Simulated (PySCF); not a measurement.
Match the calculated data to a structure.

All candidates are C8H16.

| technique | computed result |
| --- | --- |
| Rotational structure | rotational constants A, B, C: 2.790, 1.384, 1.156 GHz [GFN2-xTB] |
| Dipole | 0.13 D [PBE0/pcSseg-1] |
| 1H NMR | chemical shifts (computed TMS as zero) by class: 2.69 (1 H), 1.87 (3 H), 1.75 (3 H), 1.56 (3 H), 0.97 (6 H) ppm [GIAO PBE0/pcSseg-1] |
| 13C NMR | chemical shifts (computed TMS as zero) by class: 142.4 (1 C), 130.4 (1 C), 34.9 (1 C), 24.2 (1 C), 22.7 (1 C), 21.7 (2 C), 14.9 (1 C) ppm [GIAO PBE0/pcSseg-1] |

Electronic properties: PySCF, gas phase, density fitting. Levels stand in brackets. One conformer (not necessarily the lowest) at the GFN2-xTB geometry, without solvent, vibrations or thermal averaging. Each NMR value is the plain mean over a class of atoms that symmetry, rotation or inversion makes alike.

**Question.** Which candidate is it?
A. `C=CC[C@@H](C)C(C)C` (4,5-dimethyl-1-hexene)
B. `CC(C)=C(C)C(C)C` (2,3,4-trimethyl-2-pentene)
C. `C[C@H]1CC[C@H](C)CC1` (trans-1,4-dimethylcyclohexane)
D. `C=C[C@H](C)CCCC` (3-methyl-1-heptene)

**Answer.** B. It is `CC(C)=C(C)C(C)C`. Numbering: `[CH3:1][C:2]([CH3:3])=[C:4]([CH3:5])[CH:6]([CH3:7])[CH3:8]`. Its formula, C8H16, gives 1 degree of unsaturation: 0 rings and 1 π bond in the structure found. 8 carbons fall into 7 classes; from least to most shielded: fully substituted alkene carbon [C4] (142.4 ppm), fully substituted alkene carbon [C2] (130.4 ppm), allylic carbon [C6] (34.9 ppm), allylic carbon [C1] (24.2 ppm), allylic carbon [C3] (22.7 ppm), methyl carbon [C7/C8] (21.7 ppm, 2 C), allylic carbon [C5] (14.9 ppm). Hydrogen classes from least to most shielded: 1 H on an allylic carbon, C6 (2.69 ppm), 3 H on an allylic carbon, C3 (1.87 ppm, a mean of values up to 0.7 ppm apart in this geometry), 3 H on an allylic carbon, C1 (1.75 ppm, a mean of values up to 0.6 ppm apart in this geometry), 3 H on an allylic carbon, C5 (1.56 ppm), 6 H on 2 methyl carbons, C7/C8 (0.97 ppm). The optimised geometry has point group C1 and is an asymmetric top.

The others, at the same levels:
- `C[C@H]1CC[C@H](C)CC1` fails: it has 3 carbon classes against 7; its computed 13C shifts are 39.0 (4 C), 36.6 (2 C), 25.2 (2 C) ppm, 1H shifts are 1.71 (4 H), 1.09 (2 H), 0.96 (6 H), 0.88 (4 H) ppm and rotational constant A is 4.162 GHz (against 2.790 GHz).
- `C=C[C@H](C)CCCC` fails: it has 8 carbon classes against 7; its computed 13C shifts are 155.1 (1 C), 120.7 (1 C), 46.6 (1 C), 41.9 (1 C), 36.9 (1 C), 28.5 (1 C), 25.2 (1 C), 17.3 (1 C) ppm, 1H shifts are 5.81 (1 H), 5.35 (1 H), 5.24 (1 H), 1.92 (1 H), 1.44 (1 H), 1.35 (1 H), 1.30 (1 H), 1.23 (1 H), 1.10 (3 H), 1.03 (1 H), 1.03 (3 H), 0.94 (1 H) ppm and rotational constant A is 3.279 GHz (against 2.790 GHz).
- `C=CC[C@@H](C)C(C)C` fails: it has 8 carbon classes against 7; its computed 13C shifts are 149.7 (1 C), 122.5 (1 C), 42.0 (1 C), 39.2 (1 C), 36.6 (1 C), 24.0 (1 C), 20.6 (1 C), 16.8 (1 C) ppm, 1H shifts are 5.99 (1 H), 5.40 (1 H), 5.33 (1 H), 2.39 (1 H), 1.54 (1 H), 1.43 (1 H), 1.25 (1 H), 1.05 (3 H), 0.98 (3 H), 0.81 (3 H) ppm and rotational constant A is 3.290 GHz (against 2.790 GHz).

Each candidate is one conformer, not necessarily the lowest. Dipoles, sizes and rotational constants follow the conformer. The torsions of the flexible species, by atom-mapped SMILES:
- `[CH3:1][C:2]([CH3:3])=[C:4]([CH3:5])[CH:6]([CH3:7])[CH3:8]`: C2–C4–C6–C7 104°
- `[CH2:1]=[CH:2][C@H:3]([CH3:4])[CH2:5][CH2:6][CH2:7][CH3:8]`: C1–C2–C3–C4 -116°, C2–C3–C5–C6 -64°, C3–C5–C6–C7 -178°, C5–C6–C7–C8 179°
- `[CH2:1]=[CH:2][CH2:3][C@@H:4]([CH3:5])[CH:6]([CH3:7])[CH3:8]`: C1–C2–C3–C4 -124°, C2–C3–C4–C5 68°, C3–C4–C6–C7 -51°

The conformers of `C[C@H]1CC[C@H](C)CC1` aren't listed.

Time and hardware: 4 timed runs behind this (PBE0/pcSseg-1 NMR shielding; inputs of 24 atoms) needed 34 to 70 s of wall time each, on one thread (processor not recorded).
